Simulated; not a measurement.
No66+, 36 electrons, occupied as [Kr]. Method: scalar-relativistic Kohn-Sham, r2SCAN, spin-polarised, spherical densities, finite nucleus; meta-GGA in the generalised Kohn-Sham scheme; Fermi nuclear charge, rms radius 5.9 fm (estimated from 0.836 A^(1/3) + 0.57 fm); computed with a radial shooting solver on a logarithmic mesh with Libxc functionals.

Unscreened Slater integrals over Kohn-Sham orbitals (cm^-1). They are taken over the spin-up orbitals.

| integral | value |
|---|---|
| F0(4p,4p) | 745790 |
| F2(4p,4p) | 384940 |
| F0(4p,4s) | 766800 |
| G1(4p,4s) | 506680 |
| F0(4p,3d) | 940640 |
| F2(4p,3d) | 279660 |
| G1(4p,3d) | 89964 |
| G3(4p,3d) | 92062 |
| F0(4p,3p) | 926370 |
| F2(4p,3p) | 296520 |
| G0(4p,3p) | 82068 |
| G2(4p,3p) | 97726 |
| F0(4s,4s) | 791070 |
| F0(4s,3d) | 982190 |
| G2(4s,3d) | 100690 |
| F0(4s,3p) | 966350 |
| G1(4s,3p) | 102820 |
| F0(3d,3d) | 1672900 |
| F2(3d,3d) | 858960 |
| F4(3d,3d) | 554280 |
| F0(3d,3p) | 1572400 |
| F2(3d,3p) | 755940 |
| G1(3d,3p) | 824230 |
| G3(3d,3p) | 546600 |
| F0(3p,3p) | 1516700 |
| F2(3p,3p) | 753060 |

Timing: the calculation behind this took 0.17 s of wall time on one thread (processor not recorded).
